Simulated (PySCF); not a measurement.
**Bh⁶⁵⁺: ionisation energy**

Bh⁶⁵⁺ [Kr] 4d6 [4d3/2^4 4d5/2^2, M_J = 4] → Bh⁶⁶⁺ [Kr] 4d5 [4d3/2^4 4d5/2^1, M_J = 5/2], as a difference of total energies. All numbers are calculated (PySCF 2.14, the two-component X2C-1e Hamiltonian, in an uncontracted even-tempered set (15 s from 12 bohr⁻², ratio 2.8; 14 p from 16 bohr⁻², ratio 2.8; 9 d from 16 bohr⁻², ratio 2.8; 3 f from 63 bohr⁻², ratio 3)). Correlated levels: [Ar] 3d10 frozen; the 86 highest virtual spinors dropped. "Screened" scales the spin-orbit matrix elements by Boettger's factors to mimic the two-electron term; Breit and QED terms are absent.

```csv
method,ionisation energy (eV)
GHF (spin-free),4615.1
GMP2 (spin-free),4615.5
GHF (screened spin-orbit),4572.5
GMP2 (screened spin-orbit),4572.2
```

Breit and QED terms and the two-electron picture change are absent.

The spin-free rows relax to the high-spin LS determinant and lack the spin-orbit shift.

The labels give the starting determinants; with spin-orbit coupling the two ends relaxed to ⟨J²⟩ = 20.00, ⟨L²⟩ = 14.37, ⟨S²⟩ = 3.01 and ⟨J²⟩ = 8.75, ⟨L²⟩ = 7.70, ⟨S²⟩ = 2.93.

For comparison: 4580 ± 30 eV (theoretical estimate listed by NIST; NIST Atomic Spectra Database, ionization energies).
